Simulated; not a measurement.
Results of a calculation; reference values are marked as such.
Isoelectronic series with 20 electrons, each ion in its NIST ground configuration. Level of theory: scalar-relativistic Kohn-Sham, PBE, spin-polarised, spherical densities, point nucleus; open shells are filled with parallel spins first (spin-orbit coupling, left out, can overturn this in heavy ions) (a radial shooting solver on a logarithmic mesh with Libxc functionals). Total energies (hartree) and orbital eigenvalues (hartree) (* marks an orbital that is empty in some or all of the ions):

ion    configuration  E (hartree)   3d down*      3d up    3p down
Kr16+       [Ar] 3d2  -2660.23763  -20.54840  -20.77148  -24.45814
Nb21+       [Ar] 3d2  -3564.87838  -33.07775  -33.35365  -37.99577
Pd26+       [Ar] 3d2  -4610.89445  -48.42100  -48.74922  -54.44016
Sb31+       [Ar] 3d2  -5802.40486  -66.58064  -66.96087  -73.82770
Ba36+       [Ar] 3d2   -7144.3049  -87.56490  -87.99695  -96.20409
Pm41+       [Ar] 3d2   -8642.3836  -111.3859  -111.8697  -121.6233
Dy46+       [Ar] 3d2  -10303.4819  -138.0590  -138.5944  -150.1475
Lu51+       [Ar] 3d2  -12135.7048  -167.6021  -168.1890  -181.8467
Os56+       [Ar] 3d2  -14148.7070  -200.0354  -200.6740  -216.7996
Tl61+       [Ar] 3d2  -16354.0855  -235.3818  -236.0719  -255.0938
Rn66+       [Ar] 3d2  -18765.9323  -273.6659  -274.4077  -296.8261
Pa71+       [Ar] 3d2  -21401.6315  -314.9146  -315.7080  -342.1033
Cm76+       [Ar] 3d2  -24283.0532  -359.1563  -360.0015  -391.0427
Md81+       [Ar] 3d2  -27438.4151  -406.4212  -407.3182  -443.7725
Sg86+       [Ar] 3d2  -30905.3421  -456.7401  -457.6891  -500.4323

Cost: 15 timed runs behind this needed 0.15 to 0.27 s of wall time each (median 0.23 s), on one thread (processor not recorded).
